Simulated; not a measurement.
Someone proposes this structure and relaxes it. ClH5O2Si2 (intended: SMILES O[SiH2]O[SiH2]Cl), torsions set: O1-Si2-O3-Si4 = 0 deg, Si2-O3-Si4-Cl5 = 180 deg, H6-O1-Si2-O3 = 180 deg.

```xyz
10

O      0.4675     1.4403     0.4107
Si     0.9471    -0.1438     0.8706
O      0.0142    -1.3129     0.0172
Si    -1.0653    -0.4304    -0.9919
Cl    -2.2470    -1.7773    -2.0741
H      1.0466     2.0432     0.9415
H      2.3892    -0.3300     0.6327
H      0.7058    -0.3100     2.3112
H     -0.3103     0.4023    -1.9423
H     -1.9478     0.4186    -0.1756
```
Charge 0, spin multiplicity 1.

Level of theory: PBE0/def2-TZVP, restricted.

After 16 energy evaluations the energy has fallen by 16.1 kcal/mol and the intended bonds are there. The end point (Cs): saddle of order 1 or more (77i, 21i cm⁻¹; values under 40i may be noise). The set torsions now read 1, 179, -176°. The lowest imaginary mode moves mainly H6.
Displaced along the imaginary mode, the structure relaxes by a further 1.38 kcal/mol and now the bonds are those of the previous point (now against before: another conformation, O–Si–O–Si torsions 119° against 1°). The end point (C1): very flat minimum (lowest mode 16 cm⁻¹; its symmetry is not resolved). The set torsions now read -119, -85, -72°.

Final geometry:
```xyz
10

O      1.3648     1.5857     1.3236
Si     0.9182     0.0532     0.9707
O      0.0831    -0.0047    -0.4372
Si    -1.2946    -0.3667    -1.2091
Cl    -1.3244    -2.3557    -1.7109
H      2.0628     1.9897     0.8068
H      2.1045    -0.8183     0.8017
H      0.0471    -0.3748     2.0856
H     -1.3533     0.4098    -2.4631
H     -2.4642    -0.1198    -0.3376
```

Another start of this set ends 0.51 kcal/mol lower at this level (same bonds; that end against this one: another conformation, O–Si–O–Si torsions 37° against 119°; C1). Bonds are judged by distance (1.2 times the sum of covalent radii, 1.32 for bridging hydrogen, 1.5 where pieces are held stiffly; atoms across a flat four-ring of two O, N, S or halogen bridges, and doubly bridged s-block atoms, are not joined).
